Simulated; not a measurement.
`BN1C[SiH2]1` + `CCO` → `BCO` + `CN1C[SiH2]1` at 700 K and 1 bar (formal exchange of groups at a B–N bond).

Isolated molecules relaxed with PBE0-D4/def2-TZVP; ΔE leaves out vibrations. CCSD(T)/CBS is the MP2 limit (def2-TZVPP, def2-QZVPP) plus CCSD(T) − MP2 in def2-TZVPP, frozen cores. One conformer a species, not always the lowest. Close contacts that the SMILES don't draw, and that count in the energies: O···B 1.68 Å in `BCO`.

| species | CCSD(T)/CBS energy (Eh) | H − E (kJ/mol) | S (J/(mol·K)) |
| --- | --- | --- | --- |
| `BN1C[SiH2]1` | -410.22230 | 252.8 | 403.6 |
| `CCO` | -154.88256 | 262.0 | 346.5 |
| `BCO` | -140.98918 | 216.8 | 332.5 |
| `CN1C[SiH2]1` | -424.04679 | 296.4 | 409.3 |

H − E and S are ideal-gas, rigid-rotor, harmonic terms from PBE0-D4/def2-TZVP, for one conformer and one mirror image of each species. 1 Eh = 2625.50 kJ/mol, R = 8.31446 J/(mol·K).

**Question.** By hand: ΔE, ΔH, ΔS and ΔG.

**Answer.** ΔE = (-140.98918) + (-424.04679) − (-410.22230) − (-154.88256) = 0.06889 Eh = 180.9 kJ/mol. Δ(H − E) = 216.8 + 296.4 − 252.8 − 262.0 = -1.6, so ΔH = 179.3 kJ/mol. ΔS = 332.5 + 409.3 − 403.6 − 346.5 = -8.3 J/(mol·K). ΔG = 179.3 − 700 × (-8.3)/1000 = 185.1 kJ/mol.

**Question.** By hand: the equilibrium constant, and the temperature at which ΔG would vanish if ΔH and ΔS stayed fixed.

**Answer.** log₁₀ K = −ΔG/(RT ln 10) = -13.8. ΔH and −TΔS have one sign here, so there is no such temperature.

The number of gas molecules stays the same, so ΔS is small and ΔH decides. A doubt of 5 kJ/mol in ΔE shifts log₁₀ K by 0.4 here. Other conformers and mirror images would add mixing entropy, several J/(mol·K) or more a flexible species. These are equilibria of isolated gas molecules and say nothing of rates. Largest T1 diagnostic: 0.014 (customary marks: 0.02 for closed shells, 0.045 for open ones).

ΔS is within the doubt of such terms, so its sign, and with it that verdict, could turn.

Wall times of runs on species here (8 to 11 atoms): PBE0-D4/def2-TZVPP single point (4 runs), 1.6 to 3.1 s each; MP2/def2-QZVPP single point (4 runs), 10 to 23 s each; PBE0-D4/def2-TZVP relaxation (4 runs), 14 to 31 s each; CCSD(T)/def2-TZVPP single point (4 runs), 20 s to 3.6 min each; PBE0-D4/def2-TZVP vibrational analysis (4 runs), 49 s to 2.8 min each. They ran on 2 threads of various AMD EPYC, Arm Neoverse and Intel Xeon processors (where recorded). Some hosts were shared, and the program was a development build.
